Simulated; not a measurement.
Fm+, 99 electrons, occupied as [Rn] 5f12 6f1 (not the ground configuration). Method: Dirac Kohn-Sham, BLYP, spin-unpolarised, spherical densities, point nucleus; open shells fill j = l - 1/2 first; computed with a radial shooting solver on a logarithmic mesh with Libxc functionals.

Spin-orbit splittings of the eigenvalues, e(l+1/2) - e(l-1/2), with zeta = 2 splitting/(2l+1) and mean radii in bohr:

shell  occ.  splitting (eV)  zeta (eV)  <r> j=l-1/2  <r> j=l+1/2
2p        6            5858       3905      0.03948      0.05089
3p        6            1379      919.5       0.1208       0.1412
3d       10           264.4      105.8       0.1211       0.1270
4p        6           374.4      249.6       0.2759       0.3148
4d       10           66.32      26.53       0.3084       0.3195
4f       14           18.42      5.262       0.3023       0.3076
5p        6           97.05      64.70       0.5841       0.6659
5d       10           14.30      5.721       0.7283       0.7564
5f       12           1.961     0.5604        1.096        1.139
6p        6           14.71      9.810        1.400        1.682
6f        1        0.006315   0.001804        8.749        8.781

Cost: the run behind this took 0.43 s of wall time on one thread of Arm Neoverse N1. The host was shared with other jobs, which can slow a run.
